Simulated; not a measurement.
Reaction (formal exchange of groups at the Si–O bond): `[F][GeH]([F])[O][SiH3]` + `[F][GeH]1[BH][CH2]1` → `[F][Ge]1([SiH3])[BH][CH2]1` + `[OH][GeH]([F])[F]`

Isolated molecules relaxed with PBE0-D4/def2-TZVP; ΔE leaves out vibrations. CBS: MP2 limit from def2 TZ/QZ plus the TZ coupled-cluster correction, frozen cores. Functionals use def2-TZVPP. B3LYP here is the variant with VWN-RPA as its local correlation; programs differ in this. HSE06 is defined as in plane-wave codes. For Ge outer-core shells are correlated without core-valence functions, which leaves a few kJ/mol of doubt a bond. Scalar relativity is left out up to krypton. One conformer a species, not always the lowest.

| level | ΔE (kcal/mol) |
| --- | --- |
| LDA (SPW92) | 11.9 |
| BLYP-D4 | 15.0 |
| PBE0-D4 | 13.3 |
| r2SCAN0-D4 | 16.4 |
| B3LYP | 17.1 |
| r2SCAN0 | 16.6 |
| HSE06 | 13.6 |
| CCSD(T)/def2-SVP | 17.8 |

Question: What does CCSD(T)/CBS give? (Estimate.)

Answer: the program gave: +17.1 kcal/mol. The listed levels differ from it by -5.2, -2.1, -3.8, -0.7, 0.0, -0.5, -3.5, 0.7 kcal/mol.

Largest T1 diagnostic among the species: 0.014.

From BLYP to BHLYP (50 % exact exchange), in def2-TZVPP and without D4, ΔE moves by +4.5 kcal/mol. At CCSD(T), def2-SVP lies +0.8 kcal/mol from the extrapolated value and def2-TZVPP +0.4 kcal/mol. Leaving LDA and LC-ωPBE aside and taking each functional with its dispersion term where it has one, the values, not all of them listed here, spread over 8.3 kcal/mol, from PBE-D4 to BHLYP-D4.

CCSD(T)/CBS has its own doubt, a few kJ/mol and more with outer-core shells, so smaller differences from it don't rank the levels.

Wall-clock times of runs on species here (6 to 11 atoms): BLYP-D4/def2-TZVPP single point (4 runs), 1.6 to 3.1 s each; PBE0-D4/def2-TZVPP single point (4 runs), 2.7 to 4 s each; CCSD(T)/def2-SVP single point (4 runs), 4.6 s to 2.2 min each; PBE0-D4/def2-TZVP vibrational analysis (3 runs), 73 s to 2.2 min each. They ran on 2 to 4 threads of various AMD EPYC, Arm Neoverse and Intel Xeon processors (where recorded). Some hosts were shared, and the program was a development build.
